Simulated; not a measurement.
Fractional charge and spin in the 7s shell of meitnerium: the spin-up occupation runs from 0 to 1 and the spin-down occupation from 0 to 1; the fullest corner is Mt, [Rn] 5f14 6d(up 3.5, down 3.5) 7s(up 1, down 1). All-electron calculation, scalar-relativistic Kohn-Sham, PBEsol, spin-polarised, spherical densities, point nucleus. Program: a radial shooting solver on a logarithmic mesh with Libxc functionals. Energy (eV) minus the two flat planes that join the four corners (they meet along the diagonal where the two added fractions sum to one electron); zero is where a piecewise linear energy would lie.

\begin{tabular}{lrrr}
down \ up & 0 & 0.5 & 1 \\ \hline
0 & 0.000 & -0.991 & 0.000 \\
0.5 & -0.991 & 0.185 & -0.906 \\
1 & 0.000 & -0.906 & 0.000 \\
\end{tabular}

Corners above the fullest one (they belong to Mt+ and the next ion): (up 1, down 0) 11.808 eV, (up 0, down 1) 11.808 eV, (up 0, down 0) 31.952 eV. With half an added electron in each spin the energy lies 0.185 eV from the planes, and with half an added electron in spin up alone -0.991 eV. The planes are only a guide here: the flat-plane condition holds for ground states with one frontier orbital, while this shell lies below other occupied shells, so the corners above the fullest one are inner-hole states and not the ground states of those ions.

Cost: 6 timed runs behind this needed 0.51 to 5.5 s of wall time each (median 0.55 s), on one thread (processor not recorded).
